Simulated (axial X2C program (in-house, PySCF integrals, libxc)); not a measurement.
## AtC: from the spin-free to the two-component result

Computed with an in-house relativistic program for diatomic molecules. Spin-free means the one-electron spin-free X2C Hamiltonian; two-component (2c) means X2C with spin–orbit coupling and atomic mean-field two-electron Coulomb and Gaunt terms, so the difference of the two also holds small scalar two-electron terms. Basis: At dyall-cv3z [12s14p10d5f1g], C dyall-v3z [7s6p2d1f] (cores contracted in-house); Gaussian nuclei, density fitting, unrestricted open shells. Masses: At 209.987 u, C 12.000 u.

Spin-free state: M_S = 1/2, Λ = 1 (beyond evenly filled blocks: π+α); fragments At + C.

```json
{"level": "PBE0", "Re (Å)": "2.119", "ωe (cm⁻¹)": "606.4", "De (eV)": "2.724", "μ (D)": "-2.01"}
{"level": "LDA", "Re (Å)": "2.104", "ωe (cm⁻¹)": "613.4", "De (eV)": "3.790", "μ (D)": "-2.30"}
```

Dipoles are positive if C is the positive end.

(1) Within this multiplet, which Ω should lie lowest by the rule for regular and inverted multiplets?

Two-component determinant lowest at the distance of the search:

Ω = 1/2 (⟨Sz⟩ = -0.49, ⟨Lz⟩ = 0.99 at PBE0); fragments At + C.

| level | Re (Å) | ωe (cm⁻¹) | De (eV) | μ (D) |
| --- | --- | --- | --- | --- |
| PBE0 | 2.140 | 578.2 | 2.260 | -2.53 |
| LDA | 2.127 | 580.9 | 3.298 | -2.73 |

(2) From the two tables, how do the constants change at the PBE0 level (2c against spin-free)?

Occupations by symmetry block were frozen at the best pattern of an incomplete PBE0 search. De is counted from the lowest determinant-based energies of the atoms at the same level, without counterpoise correction. Density functionals use the spin component along the axis (collinear). In 2c an atomic determinant is not the ground J level, so De misses part of the atomic spin–orbit lowering. This holds for PBE0, LDA. The functionals have no current-density term, which raises determinants with orbital currents, atoms included.

Results:

(1) The open π shell holds one electron, so the multiplet is regular: Ω = Λ − 1/2 = 1/2. The PBE0 2c search agrees.

(2) At the PBE0 level Re goes up by 0.021 Å and ωe drops by 28.2 cm⁻¹; De is not compared, since the atomic limits differ or miss part of their spin–orbit lowering.

Run times: 4 timed runs behind this (inputs of 2 atoms) took 1.8 to 7.3 s of wall time each, on one thread of AMD EPYC 9B45 (Zen 5). The hosts were shared with other jobs, which can slow a run.
